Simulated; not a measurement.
Results of a calculation; reference values are marked as such.
Pa6+, 85 electrons, occupied as [Hg] 6p5. Level of theory: Dirac Kohn-Sham, PBE, spin-unpolarised, spherical densities, finite nucleus; open shells fill j = l - 1/2 first; Fermi nuclear charge, rms radius 5.6995 fm (a radial shooting solver on a logarithmic mesh with Libxc functionals).

X-ray form factor f0, the Fourier transform of the density (f0(0) = 85):

| sin(theta)/lambda (1/angstrom) | f0 (electrons) |
|---|---|
| 0.05 | 84.287 |
| 0.1 | 82.260 |
| 0.15 | 79.223 |
| 0.2 | 75.569 |
| 0.25 | 71.673 |
| 0.3 | 67.821 |
| 0.4 | 60.810 |
| 0.5 | 54.868 |
| 0.6 | 49.760 |
| 0.8 | 41.363 |
| 1 | 34.920 |
| 1.25 | 28.743 |
| 1.5 | 23.899 |
| 2 | 17.450 |

Time and hardware: the calculation behind this took 0.18 s of wall time on one thread (processor not recorded).
